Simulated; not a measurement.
Results of a calculation; reference values are marked as such.
The berkelium ion Bk2+, configuration [Rn] 5f8 7s1 (not the ground configuration).

Code: a radial shooting solver on a logarithmic mesh with Libxc functionals. Model: Dirac Kohn-Sham, LDA (Slater exchange, Perdew-Wang correlation), spin-unpolarised, spherical densities, point nucleus; open shells are shared between the two j in proportion to 2j + 1.

Energy parts (eV):
total: -876544.36
kinetic: 1111271.10
electron-nucleus: -2296388.48
Hartree: 322519.38
exchange-correlation: -13946.37

Orbitals (lengths in bohr, moments of r in powers of bohr; <r^-3> diverges for s and p1/2; r(90%) holds 90 % of the orbital's charge):
orbital     occ.  eigenvalue (eV)  <r^-3>  r(90%)   <1/r>      <r>  small-component weight
1s1/2          2        -131934.5       -  0.0234   136.0  0.01258                1.45e-01
2s1/2          2        -25164.07       -  0.0826   34.78  0.05196                3.45e-02
2p1/2          2        -24301.40       -  0.0712   34.62  0.04177                3.46e-02
2p3/2          4        -19304.11   42880  0.0858   24.23  0.05271                2.86e-02
3s1/2          2        -6472.599       -   0.201   12.55   0.1357                1.19e-02
3p1/2          2        -6081.525       -   0.193   12.43   0.1271                1.19e-02
3p3/2          4        -4914.030   10880   0.220   9.673   0.1467                1.01e-02
3d3/2          4        -4309.683    1949   0.196   9.580   0.1261                9.98e-03
3d5/2          6        -4080.453    1451   0.203   9.057   0.1318                9.55e-03
4s1/2          2        -1712.992       -   0.421   5.384   0.2935                4.42e-03
4p1/2          2        -1534.464       -   0.422   5.266   0.2910                4.31e-03
4p3/2          4        -1221.714    2956   0.475   4.315   0.3291                3.62e-03
4d3/2          4        -942.2143   503.0   0.479   4.143   0.3236                3.41e-03
4d5/2          6        -885.8842   363.7   0.494   3.958   0.3346                3.25e-03
4f5/2          6        -517.3686   92.82   0.492   3.712   0.3190                2.91e-03
4f7/2          8        -502.0378   86.23   0.499   3.643   0.3244                2.84e-03
5s1/2          2        -404.8057       -   0.848   2.432   0.6008                1.50e-03
5p1/2          2        -332.6617       -   0.883   2.317   0.6210                1.40e-03
5p3/2          4        -253.3878   745.5   0.998   1.955   0.7017                1.15e-03
5d3/2          4        -148.5307   107.6    1.12   1.737   0.7726                9.38e-04
5d5/2          6        -136.7258   76.37    1.16   1.664   0.8004                8.82e-04
6s1/2          2         -73.7745       -    1.87   1.023    1.316                3.70e-04
6p1/2          2         -52.2624       -    2.10  0.9094    1.461                2.98e-04
6p3/2          4         -39.2781   115.2    2.46  0.7565    1.707                2.18e-04
5f5/2    3.42857         -24.1232   10.04    1.84   1.152    1.156                4.56e-04
5f7/2    4.57143         -22.5512   9.037    1.91   1.120    1.191                4.34e-04
7s1/2          1         -17.2425       -    4.55  0.3946    3.203                6.37e-05

The highest occupied level is 7s1/2 at -17.242 eV. The density falls to 0.001 e/bohr^3 at r = 4.21 bohr. Summed over all electrons, <r^2> = 61.86 bohr^2, which gives a Langevin (diamagnetic) susceptibility term of -49 x 10^-6 cm^3/mol.

Timing: the run behind this took 0.2 s (wall time) on one thread (processor not recorded).
